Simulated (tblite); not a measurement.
C₄H₁₁N, triplet, at the geometry of the source list (a higher spin typed on purpose: for a closed-shell molecule this is an excited state); GFN1-xTB with ALPB(water) (tblite).

The tblite input:
```
$ tblite run mol.xyz --method gfn1 --charge 0 --spin 2 --alpb water --json tblite.json --no-restart

# file mol.xyz
16

C      0.08310000     1.16550000    -0.87060000
C     -0.08400000    -0.01460000     0.10120000
C     -0.45890000    -1.27650000    -0.67830000
C      1.22110000    -0.24270000     0.86620000
N     -1.13600000     0.22250000     1.08670000
H      0.87130000     0.95930000    -1.58990000
H      0.34270000     2.07280000    -0.32720000
H     -0.84220000     1.34360000    -1.41650000
H     -0.59770000    -2.10360000     0.01180000
H      0.32230000    -1.53320000    -1.38830000
H     -1.38770000    -1.12450000    -1.22350000
H      1.09430000    -1.06230000     1.56730000
H      1.49420000     0.64910000     1.42590000
H      2.02880000    -0.48300000     0.18060000
H     -0.92620000     1.05200000     1.63260000
H     -2.02520000     0.37560000     0.62220000
```

The log (banner, timings and long lists left out):

```
xTB calculator
 | screened Coulomb repulsion
 | Coulomb electrostatics
 |  * isotropic Klopman-Ohno-Mataga-Nishimoto electrostatics
 |  * onsite third-order electrostatics
 | DFT-D3(BJ) dispersion correction
 | Interactions (3)
 | [1] alpb/gbsa reaction field model
 | [2] cds contribution to solvation
 | [3] empirical free energy shift and standard state/solvent correction

halogen bonding energy    0.0000000000000E+00 Eh
repulsion energy          2.3435224057508E-01 Eh
dispersion energy        -5.5799535594714E-03 Eh
interaction energy        2.2018829088138E-03 Eh
number of electrons       3.2000000000000E+01 e
integral cutoff           1.9731147476801E+01 bohr

------------------------------------------------------------
  cycle        total energy    energy error   density error
------------------------------------------------------------
      1     -17.26499070882  -1.7495965E+01   5.1994757E-01
      2     -17.25683352052   8.1571883E-03   3.1883784E-01
      3     -17.09059791811   1.6623560E-01   2.1052168E-01
      4     -17.26120710377  -1.7060919E-01   9.6872323E-02
      5     -17.30545382605  -4.4246722E-02   4.2525544E-02
      6     -17.30958998416  -4.1361581E-03   2.3272130E-02
      7     -17.30762891093   1.9610732E-03   1.9528116E-02
      8     -17.30947135899  -1.8424481E-03   1.0339160E-02
      9     -17.30991676794  -4.4540894E-04   7.4320443E-03
     10     -17.31016106130  -2.4429337E-04   2.7021887E-03
     11     -17.31016263293  -1.5716272E-06   2.2504632E-03
     12     -17.31017602122  -1.3388291E-05   1.7902617E-03
     13     -17.31018748063  -1.1459408E-05   1.0323934E-03
     14     -17.31017508541   1.2395217E-05   1.7690284E-03
     15     -17.31019413829  -1.9052875E-05   7.0886409E-05
     16     -17.31019385211   2.8617712E-07   2.3144515E-04
     17     -17.31019404977  -1.9765506E-07   1.3897920E-04
     18     -17.31019416468  -1.1490947E-07   5.1089607E-06
------------------------------------------------------------

electronic energy        -1.7541168334600E+01 Eh
total energy             -1.7310194164676E+01 Eh

Post processing:
 | Mayer-Wiberg bond orders

[Info] JSON dump of results written to 'tblite.json'
```
